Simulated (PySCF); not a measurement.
**Fine-structure interval of Ds⁹⁷⁺ by level of theory**

Ds⁹⁷⁺ [Ne] 3s2 3p1 [3p1/2^1, M_J = 1/2] → Ds⁹⁷⁺ [Ne] 3s2 3p1 [3p3/2^1, M_J = 3/2], as a difference of total energies. All numbers are calculated (PySCF 2.14, the two-component X2C-1e Hamiltonian, in an uncontracted even-tempered set (17 s from 48 bohr⁻², ratio 2.4; 15 p from 63 bohr⁻², ratio 2.4; 4 d from 200 bohr⁻², ratio 2.6; 4 f from 300 bohr⁻², ratio 2.6)). Correlated levels: 1s2 frozen; the 44 highest virtual spinors dropped. "Screened" scales the spin-orbit matrix elements by Boettger's factors to mimic the two-electron term; Breit and QED terms are absent.

| method | fine-structure interval (cm⁻¹) |
| --- | --- |
| GHF (screened spin-orbit) | 22163000 |
| GMP2 (screened spin-orbit) | 22150000 |
| GHF (bare spin-orbit) | 22730000 |
